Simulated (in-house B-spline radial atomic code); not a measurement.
## Cm²²⁺: [Xe] 4f14 5d6

Method: Dirac-Kohn-Sham CAM-B3LYP, spherical fractional occupations, Fermi nucleus of rms radius 5.81532 fm. Calculated with a radial B-spline atomic code at the basis-set limit.

Screening seen three ways: the hydrogenic charge with the same mean radius, Z_r = [3n² - l(l+1)]/(2<r>), the one with the same energy, Z_e = n√(-2ε), and Slater's rules. Values are occupation-weighted means over j. An effective charge above Z reflects the relativistic contraction of the inner shells.

```csv
shell,electrons,ε (eV),<r> (bohr),Z_r,Z_e,Slater
1s,2,-129050,0.01281,117.10,97.39,95.70
2s,2,-24958,0.0529,113.43,85.66,91.85
2p,6,-20980,0.04974,100.53,78.54,91.85
3s,2,-6784.9,0.1379,97.89,66.99,84.75
3p,6,-5668.6,0.142,88.01,61.23,84.75
3d,10,-4569.4,0.1311,80.11,54.98,74.85
4s,2,-2149.8,0.2979,80.57,50.28,68.25
4p,6,-1777.2,0.3198,71.93,45.72,68.25
4d,10,-1368.2,0.333,63.07,40.11,56.85
4f,14,-973.74,0.3239,55.58,33.84,45.45
5s,2,-852.76,0.5963,62.89,39.58,38.35
5p,6,-724.62,0.6539,55.82,36.49,38.35
5d,6,-573.02,0.7266,47.48,32.45,26.25
```

The least bound orbital is 5d5/2 at -567.4 eV, and it is also the most diffuse (<r> = 0.7339 bohr).

Spin-orbit splittings of the orbital energies (j = l + 1/2 above j = l - 1/2 when positive): 2p 4741 eV, 3p 1108 eV, 3d 219 eV, 4p 297.8 eV, 4d 54.31 eV, 4f 14.78 eV, 5p 82.51 eV, 5d 13.97 eV.

For the 1s electron the small component carries 14.1 % of the norm, the zero-frequency Breit interaction raises the level by 594.1 eV, self-energy by 417.6 eV, and vacuum polarisation lowers it by 111.1 eV.

The density falls to 0.001 bohr⁻³ at 1.691 bohr; Σ<r²> = 11.519 bohr² gives, by the non-relativistic formula and without the paramagnetism of open shells, a Langevin diamagnetic susceptibility of -9.123×10⁻⁶ cm³/mol.

Caution: exact exchange at fractional occupations of open shells leaves self-interaction of up to several eV.

The calculation behind this needed 3.6 s (wall time) on one thread (processor not recorded).
